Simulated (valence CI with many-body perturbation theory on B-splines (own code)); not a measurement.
**Am VI: E2, M1 decay**

Level of theory: configuration interaction combined with many-body perturbation theory (CI+MBPT): four valence electrons over a frozen Dirac-Fock core [Rn], radial functions for each j: 8 s, 8 p, 9 d, 9 f, 6 g, 3 h, 2 i, with the one-electron correlation potential Σ1 (screened to all orders), the two-electron term Σ2, the three-electron term Σ3, Breit, model QED; the open f shell's mean field enters the energy denominators; selected single and double excitations, second order for the rest, scaled by the run's own slope (own B-spline code, finite nucleus).

With an open or low-lying f shell, different configurations can be misplaced against each other by up to about 5,000 cm⁻¹. No measured levels were compared; by estimate terms of the open shell hold to a few per cent of their energy, and close levels can change places. Core correlation moves these levels by up to 6100 cm⁻¹, and in measured spectra 5 to 20 % of such shifts remained as error; rates that hang on mixing are uncertain with them. Among the levels kept, up to 350 cm⁻¹ of a level comes from second order outside the variational space, and about a tenth of that is noise between levels of different J, which matters for small intervals. Only levels of the ground parity were solved; by the run's estimate the other parity begins above the list, which can be wrong where configurations are misplaced.

Lines 51 to 100 of 120 in falling wavelength, among levels below 48961 cm⁻¹, chosen from the decays that carry over 1 % of a level's rate. Wavelengths and rates use the calculated energies, so an error of 2000 cm⁻¹ moves a line at 956.7 nm by 19 % and its rate by three times that or more. Electric multipoles are in the length gauge, E1 and E2 with the static RPA response of the core. S is in atomic units (e²a₀⁴ for E2 and M2, e²a₀⁶ for E3), for M1 in squared Bohr magnetons. Weak lines are less certain than strong ones. Lines between different terms over intervals too small for the method are left out, as are lines whose strength nearly cancels. Where a level lies close to another of its J and parity, the split of strength between their lines is uncertain.

Levels are named by their leading jj configuration (3d3/2^4 stands for four electrons in 3d with j = 3/2), which in mixed levels can hold well under half, so a name can repeat and another be missing. Letters in brackets count levels of one name in rising energy.

| λ vac (nm) | Upper | Lower | Type | A (s⁻¹) | S (a.u.) |
| --- | --- | --- | --- | --- | --- |
| 956.7 | (5f5/2^3 5f7/2) J=8 [b] | (5f5/2^3 5f7/2) J=7 [a] | M1 | 6.80e+00 | 3.75e+00 |
| 953.9 | (5f5/2^3 5f7/2) J=5 [b] | (5f5/2^2 5f7/2^2) J=6 [a] | M1 | 1.85e+00 | 6.54e-01 |
| 942.8 | (5f5/2^2 5f7/2^2) J=3 [a] | (5f5/2^3 5f7/2) J=2 [a] | M1 | 2.27e+01 | 4.94e+00 |
| 938.7 | (5f5/2^4) J=2 | (5f5/2^4) J=4 | E2 | 8.23e-04 | 2.68e-01 |
| 918.5 | (5f5/2^2 5f7/2^2) J=3 [a] | (5f5/2^3 5f7/2) J=3 [a] | M1 | 9.85e+00 | 1.98e+00 |
| 898.7 | (5f5/2^2 5f7/2^2) J=4 [b] | (5f5/2^3 5f7/2) J=4 [a] | M1 | 1.33e+01 | 3.22e+00 |
| 887.2 | (5f5/2^2 5f7/2^2) J=1 | (5f5/2^3 5f7/2) J=2 [b] | M1 | 1.57e+01 | 1.22e+00 |
| 878.2 | (5f5/2^2 5f7/2^2) J=2 [b] | (5f5/2^3 5f7/2) J=3 [b] | M1 | 4.59e-01 | 5.77e-02 |
| 843.9 | (5f5/2^2 5f7/2^2) J=2 [b] | (5f5/2^3 5f7/2) J=2 [b] | M1 | 1.10e+01 | 1.23e+00 |
| 826.8 | (5f5/2^3 5f7/2) J=7 [b] | (5f5/2^2 5f7/2^2) J=6 [a] | M1 | 1.94e+01 | 6.11e+00 |
| 796.0 | (5f5/2^2 5f7/2^2) J=4 [c] | (5f5/2^3 5f7/2) J=3 [b] | M1 | 8.33e-01 | 1.40e-01 |
| 795.2 | (5f5/2^2 5f7/2^2) J=2 [b] | (5f5/2^3 5f7/2) J=2 [a] | M1 | 1.29e+00 | 1.20e-01 |
| 790.3 | (5f5/2^4) J=0 | (5f5/2^3 5f7/2) J=1 [a] | M1 | 1.54e-01 | 2.82e-03 |
| 788.5 | (5f5/2^2 5f7/2^2) J=5 [a] | (5f5/2^3 5f7/2) J=4 [a] | M1 | 2.52e+00 | 5.03e-01 |
| 777.9 | (5f5/2^2 5f7/2^2) J=2 [b] | (5f5/2^3 5f7/2) J=3 [a] | M1 | 2.67e+00 | 2.33e-01 |
| 773.7 | (5f5/2^3 5f7/2) J=1 [b] | (5f5/2^3 5f7/2) J=2 [b] | M1 | 1.81e+00 | 9.32e-02 |
| 769.9 | (5f5/2^2 5f7/2^2) J=3 [b] | (5f5/2^3 5f7/2) J=3 [b] | M1 | 5.08e+00 | 6.02e-01 |
| 765.4 | (5f5/2^2 5f7/2^2) J=2 [a] | (5f5/2^3 5f7/2) J=1 [a] | M1 | 1.21e+01 | 1.01e+00 |
| 743.4 | (5f5/2^2 5f7/2^2) J=3 [b] | (5f5/2^3 5f7/2) J=2 [b] | M1 | 2.82e+00 | 3.01e-01 |
| 712.7 | (5f5/2^2 5f7/2^2) J=4 [c] | (5f5/2^3 5f7/2) J=3 [a] | M1 | 1.93e+00 | 2.33e-01 |
| 705.4 | (5f5/2^2 5f7/2^2) J=3 [b] | (5f5/2^3 5f7/2) J=2 [a] | M1 | 1.56e+00 | 1.42e-01 |
| 666.9 | (5f5/2^3 5f7/2) J=4 [a] | (5f5/2^4) J=4 | M1 | 2.00e+01 | 1.98e+00 |
| 665.4 | (5f5/2^2 5f7/2^2) J=9 | (5f5/2^3 5f7/2) J=8 [a] | M1 | 1.22e+01 | 2.53e+00 |
| 665.2 | (5f5/2^2 5f7/2^2) J=2 [c] | (5f5/2^3 5f7/2) J=3 [b] | M1 | 2.16e+01 | 1.18e+00 |
| 663.5 | (5f5/2^2 5f7/2^2) J=1 | (5f5/2^3 5f7/2) J=1 [a] | M1 | 1.27e+01 | 4.12e-01 |
| 648.5 | (5f5/2^2 5f7/2^2) J=5 [b] | (5f5/2^3 5f7/2) J=4 [a] | M1 | 1.11e+01 | 1.23e+00 |
| 645.4 | (5f5/2^2 5f7/2^2) J=6 [b] | (5f5/2^3 5f7/2) J=5 [a] | M1 | 3.24e+01 | 4.19e+00 |
| 645.3 | (5f5/2^2 5f7/2^2) J=2 [c] | (5f5/2^3 5f7/2) J=2 [b] | M1 | 5.81e-01 | 2.89e-02 |
| 643.8 | (5f5/2^3 5f7/2) J=5 [b] | (5f5/2^3 5f7/2) J=5 [a] | M1 | 3.96e+00 | 4.31e-01 |
| 639.0 | (5f5/2^2 5f7/2^2) J=2 [b] | (5f5/2^3 5f7/2) J=1 [a] | M1 | 1.77e+01 | 8.58e-01 |
| 635.5 | (5f5/2^2 5f7/2^2) J=4 [c] | (5f5/2^3 5f7/2) J=4 [a] | M1 | 1.33e+01 | 1.14e+00 |
| 628.8 | (5f5/2^4) J=0 | (5f5/2^4) J=2 | E2 | 4.23e-02 | 3.72e-01 |
| 618.8 | (5f5/2^2 5f7/2^2) J=3 [b] | (5f5/2^3 5f7/2) J=4 [a] | M1 | 1.14e+00 | 6.99e-02 |
| 616.5 | (5f5/2^2 5f7/2^2) J=2 [c] | (5f5/2^3 5f7/2) J=2 [a] | M1 | 1.83e+01 | 7.93e-01 |
| 614.3 | (5f5/2^2 5f7/2^2) J=2 [d] | (5f5/2^3 5f7/2) J=2 [b] | M1 | 5.70e+00 | 2.45e-01 |
| 612.9 | (5f5/2^2 5f7/2^2) J=2 [a] | (5f5/2^4) J=2 | M1 | 1.12e+00 | 4.80e-02 |
| 612.0 | (5f5/2^2 5f7/2^2) J=5 [c] | (5f5/2^3 5f7/2) J=4 [a] | M1 | 1.26e+00 | 1.17e-01 |
| 610.2 | (5f5/2^2 5f7/2^2) J=5 [a] | (5f5/2^2 5f7/2^2) J=6 [a] | M1 | 2.82e+00 | 2.61e-01 |
| 609.7 | (5f5/2^2 5f7/2^2) J=4 [a] | (5f5/2^3 5f7/2) J=5 [a] | M1 | 2.25e+00 | 1.70e-01 |
| 608.5 | (5f5/2^2 5f7/2^2) J=6 [c] | (5f5/2^3 5f7/2) J=7 [a] | M1 | 2.25e+00 | 2.44e-01 |
| 606.0 | (5f5/2^2 5f7/2^2) J=2 [c] | (5f5/2^3 5f7/2) J=3 [a] | M1 | 3.68e+00 | 1.52e-01 |
| 598.9 | (5f5/2^3 5f7/2) J=3 [a] | (5f5/2^4) J=4 | M1 | 1.52e+00 | 8.45e-02 |
| 597.9 | (5f5/2^3 5f7/2) J=1 [b] | (5f5/2^3 5f7/2) J=1 [a] | M1 | 1.71e+00 | 4.07e-02 |
| 588.1 | (5f5/2^2 5f7/2^2) J=2 [d] | (5f5/2^3 5f7/2) J=2 [a] | M1 | 7.85e-01 | 2.96e-02 |
| 578.6 | (5f5/2^2 5f7/2^2) J=2 [d] | (5f5/2^3 5f7/2) J=3 [a] | M1 | 1.53e+00 | 5.49e-02 |
| 563.4 | (5f5/2^2 5f7/2^2) J=8 [a] | (5f5/2^3 5f7/2) J=7 [a] | M1 | 4.07e+00 | 4.59e-01 |
| 558.7 | (5f5/2^2 5f7/2^2) J=0 [a] | (5f5/2^3 5f7/2) J=1 [a] | M1 | 6.63e+00 | 4.28e-02 |
| 550.5 | (5f5/2^3 5f7/2) J=3 [b] | (5f5/2^4) J=4 | M1 | 2.78e+00 | 1.20e-01 |
| 545.8 | (5f5/2^2 5f7/2^2) J=1 | (5f5/2^4) J=2 | M1 | 8.44e-01 | 1.53e-02 |
| 529.1 | (5f5/2^2 5f7/2^2) J=2 [b] | (5f5/2^4) J=2 | M1 | 1.00e+00 | 2.75e-02 |

Run time: the calculation behind this took 10 min of wall time on one thread of Intel Xeon at 2.3 GHz. The host was shared with other jobs, which can slow a run.
